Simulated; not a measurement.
A set of 12 reactions (ligand exchange), with CCSD(T)/CBS values in kJ/mol:

```tsv
reaction	ΔE
`[F][In]([Cl])[Cl]` + `[SiH3]N[SiH3]` → `[F][In]([Cl])[N]([SiH3])[SiH3]` + HCl	69.8
`C=CB(Cl)Cl` + HBr → `ClB(Cl)Br` + `C=C`	-37.9
`CN(C)[Si]Cl` + HCl → `Cl[Si]Cl` + `CNC`	-1.5
`[CH3][Ge]([F])([F])[C]#N` + HBr → `[CH3][Ge]([F])([F])[Br]` + `C#N`	-72.9
`[SH][InH2]` + `N[SiH2]N` → `N[SiH2][NH][InH2]` + H₂S	39.3
`[NH2][Zn][SH]` + CH₃SH → `C[S][Zn][NH2]` + H₂S	13.1
`C[SiH2]C=C(F)F` + `[NH2][ZnH]` → `C[SiH2][NH][ZnH]` + `C=C(F)F`	-57.3
`B[S][AlH2]` + `[OH][GeH3]` → `B[O][GeH3]` + `[AlH2][SH]`	-64.0
`[CH3][Sn][NH2]` + HCl → `[NH2][Sn][Cl]` + CH₄	-172.6
`[NH2][Al]([OH])[SiH3]` + `O[SiH](O)Br` → `O[SiH](Br)O[SiH3]` + `[NH2][AlH][OH]`	-96.8
`C[NH][SnH]([F])[O]C` + `O[SiH3]` → `C[O][SnH]([F])[O][SiH3]` + CH₃NH₂	-45.5
`C=C(Cl)BOC` + H–F → `COBF` + `C=CCl`	-115.7
```

Computed with an electronic-structure code on PBE0-D4/def2-TZVP structures; ΔE is electronic, products minus reactants. CCSD(T)/CBS adds triple-zeta CCSD(T) − MP2 to the extrapolated MP2 energy (def2 sets, frozen cores). This one scheme is used for every species. DFT in def2-TZVPP. B3LYP here is the variant with VWN-RPA as its local correlation; programs differ in this. def2 core potentials past Kr. For Br, Ge, In, Sn outer-core shells are correlated without core-valence functions, which leaves a few kJ/mol of doubt a bond. Scalar relativity is left out up to krypton. One conformer a species, not always the lowest. Close contacts that the SMILES don't draw, and that count in the energies: In···N 2.39 Å in `N[SiH2][NH][InH2]`.

Question: Give the mean, mean absolute and largest difference (level minus CCSD(T)/CBS, kJ/mol) for: PBE-D4, r2SCAN-D4, PBE0-D4, B3LYP-D4, B2PLYP, PBE, r2SCAN, PBE0, B3LYP, HF/def2-TZVPP, SCS-MP2/def2-TZVPP, HF/def2-QZVPP, MP2/def2-QZVPP, CCSD/CBS(def2). (An estimate is asked.)

Answer: the program gave:
```
             level  mean  mean absolute  largest
            PBE-D4   5.4            7.4     29.0
         r2SCAN-D4   1.3            5.7     14.7
           PBE0-D4   4.3            6.6     19.7
          B3LYP-D4   0.3            5.7     17.3
            B2PLYP   0.1            5.7     16.4
               PBE   5.8            9.8     31.8
            r2SCAN   1.3            6.4     16.9
              PBE0   4.7            8.9     22.1
             B3LYP   1.0            9.6     27.1
     HF/def2-TZVPP  -4.1           17.7     40.1
SCS-MP2/def2-TZVPP  -0.8            3.5    -12.0
     HF/def2-QZVPP  -4.6           18.3     39.5
    MP2/def2-QZVPP  -0.6            2.5     -9.7
    CCSD/CBS(def2)  -0.7            2.4      5.1
```

The largest T1 diagnostic in the set is 0.016, for `[NH2][ZnH]` (customary mark 0.02).

CCSD(T)/CBS is a level of theory with its own doubt, and the functionals carry their triple-zeta basis error, so these figures describe this set and don't rank the functionals.

Wall times of runs on species here (2 to 14 atoms): PBE-D4/def2-TZVPP single point (44 runs), 0.2 to 4.8 s each on 2 to 4 threads, plus one NVIDIA H100 GPU for 3 of the runs; r2SCAN-D4/def2-TZVPP single point (44 runs), 0.45 to 9.5 s each on 2 to 4 threads, plus one NVIDIA H100 GPU for 3 of the runs; MP2/def2-QZVPP single point (24 runs), 4.3 to 48 s each on 2 to 4 threads, plus one NVIDIA H100 GPU for 3 of the runs; PBE0-D4/def2-TZVP vibrational analysis (40 runs), 1.2 s to 4.7 min each on 2 to 4 threads, plus one NVIDIA H100 GPU for one of the runs. They ran on various AMD EPYC, Arm Neoverse and Intel Xeon processors (where recorded). Some hosts and some GPUs were shared, so the times are rough. The program was a development build.
